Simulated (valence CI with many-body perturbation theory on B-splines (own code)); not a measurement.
## Hyperfine factors and g values of Bk XLIX

Calculated by configuration interaction combined with many-body perturbation theory (CI+MBPT): three valence electrons over a frozen Dirac-Fock core [Kr] 4d10, a basis of 8 s, 8 p, 9 d, 9 f, 6 g, 3 h, 2 i functions for each j, with the one-electron correlation potential Σ1 (screened to all orders), the two-electron term Σ2, the three-electron term Σ3, Breit, model QED; selected single and double excitations, second order for the rest, scaled by the run's own slope (own B-spline code, finite nucleus).

The last digits are not significant, and no measured levels were compared; by estimate large intervals hold to a few tenths of a per cent, small ones and those within an open d or f shell to about a per cent. Core correlation moves these levels by up to 7200 cm⁻¹, and in measured spectra 5 to 20 % of such shifts remained as error; rates that hang on mixing are uncertain with them. Only levels of the ground parity were solved; by the run's estimate the other parity begins above the list, which can be wrong where configurations are misplaced.

A/g_I is the dipole constant over the nuclear g factor μ/I (μ in nuclear magnetons, uniformly magnetised nucleus), B/Q the quadrupole constant per barn. Both hold the static response of the core; the bare values leave it out. Large factors of s and p1/2 electrons are usually good to 5 to 10 %; those of open d and f shells near neutrality can be off by tens of per cent, and small factors of p3/2, d and f electrons come from cancelling terms and can be off by a factor of two or in sign, in half-filled shells by more. B is blank for J = 1/2, where it vanishes, and for nearly pure S terms. Energies count from the lowest level.

Levels are named by their leading jj configuration (3d3/2^4 stands for four electrons in 3d with j = 3/2), which in mixed levels can hold well under half, so a name can repeat and another be missing. Letters in brackets count levels of one name in rising energy.

```
                     Level  E (eV)      g  A/g_I (MHz)  A/g_I bare  B/Q (MHz/b)  B/Q bare
           (4f5/2^3) J=9/2   0.000  0.809        16100       15800         2030      1880
           (4f5/2^3) J=3/2   7.850  0.792        16300       15900        -1050      -963
           (4f5/2^3) J=5/2  12.859  0.796        16100       15700         1550      1440
(4f5/2^2 4f7/2) J=11/2 [a]  17.914  0.975        12000       12200         5460      4910
 (4f5/2^2 4f7/2) J=9/2 [a]  22.092  0.993        12000       12300        -5310     -4880
    (4f5/2^2 4f7/2) J=13/2  24.693  1.006        11600       12000        17000     15400
 (4f5/2^2 4f7/2) J=5/2 [a]  25.009  0.989        11300       11500       -10700     -9840
 (4f5/2^2 4f7/2) J=3/2 [a]  25.292  1.279         5120        6280        -5870     -5470
 (4f5/2^2 4f7/2) J=7/2 [a]  25.430  0.990        11900       12200       -12200    -11200
    (4f5/2^2 4f7/2) J=15/2  28.459  1.025        11400       11800        29100     26400
 (4f5/2^2 4f7/2) J=7/2 [b]  28.900  1.060         9570        9970         5740      5140
     (4f5/2^2 4f7/2) J=1/2  31.360  0.240        33900       32300                       
 (4f5/2^2 4f7/2) J=5/2 [b]  31.439  1.094         9620       10200        11500     10500
 (4f5/2^2 4f7/2) J=3/2 [b]  31.504  1.046        11000       11500         3980      3720
(4f5/2^2 4f7/2) J=11/2 [b]  31.695  1.039        10600       11000        11300     10100
 (4f5/2^2 4f7/2) J=9/2 [b]  34.196  1.075         9720       10200        12100     10900
(4f5/2 4f7/2^2) J=13/2 [a]  39.314  1.040         9890       10200        12900     11700
 (4f5/2 4f7/2^2) J=9/2 [a]  43.252  1.070         9930       10400        -8060     -7300
 (4f5/2 4f7/2^2) J=7/2 [a]  44.038  1.118         8090        8650        -2350     -2190
    (4f5/2 4f7/2^2) J=15/2  44.181  1.073         9550       10000        22100     20000
(4f5/2 4f7/2^2) J=11/2 [a]  44.528  1.087         8770        9230         2490      2120
 (4f5/2 4f7/2^2) J=3/2 [a]  45.762  1.275         3290        4220        -2100     -1850
 (4f5/2^2 4f7/2) J=7/2 [c]  45.943  1.209         7140        8130        15400     14000
 (4f5/2 4f7/2^2) J=5/2 [a]  48.095  1.171         7010        7750       -12700    -11600
 (4f5/2 4f7/2^2) J=9/2 [b]  48.550  1.086         8440        8850         8680      7870
     (4f5/2 4f7/2^2) J=1/2  50.151  0.408        27200       25800                       
(4f5/2 4f7/2^2) J=11/2 [b]  50.153  1.091         9490       10100         3470      3120
(4f5/2 4f7/2^2) J=13/2 [b]  51.009  1.051        10200       10700        15200     14000
    (4f5/2 4f7/2^2) J=17/2  51.963  1.052        10000       10400        40700     37100
 (4f5/2 4f7/2^2) J=3/2 [b]  52.404  1.001        11500       11700        10600      9560
 (4f5/2 4f7/2^2) J=5/2 [b]  53.934  0.981        12700       13000         -824      -658
 (4f5/2 4f7/2^2) J=7/2 [b]  57.157  1.117         6110        6430        29900     27200
 (4f5/2 4f7/2^2) J=9/2 [c]  58.629  1.084         9790       10400         5800      5350
 (4f5/2 4f7/2^2) J=7/2 [c]  61.159  1.063        10800       11400         7630      6960
          (4f7/2^3) J=15/2  62.360  1.088         8280        8680        19500     17700
           (4f7/2^3) J=9/2  65.936  1.105         8250        8760        -6300     -5650
          (4f7/2^3) J=11/2  68.551  1.115         7980        8510         3700      3390
 (4f5/2 4f7/2^2) J=5/2 [c]  68.552  1.058        11300       11900        21900     19900
           (4f7/2^3) J=3/2  68.780  1.097         8100        8530       -12700    -11500
           (4f7/2^3) J=5/2  80.129  0.946        11400       11400        25500     23200
```

Cost: the run behind this took 89 s (wall time) on one thread of Intel Xeon at 2.3 GHz. The host was shared with other jobs.
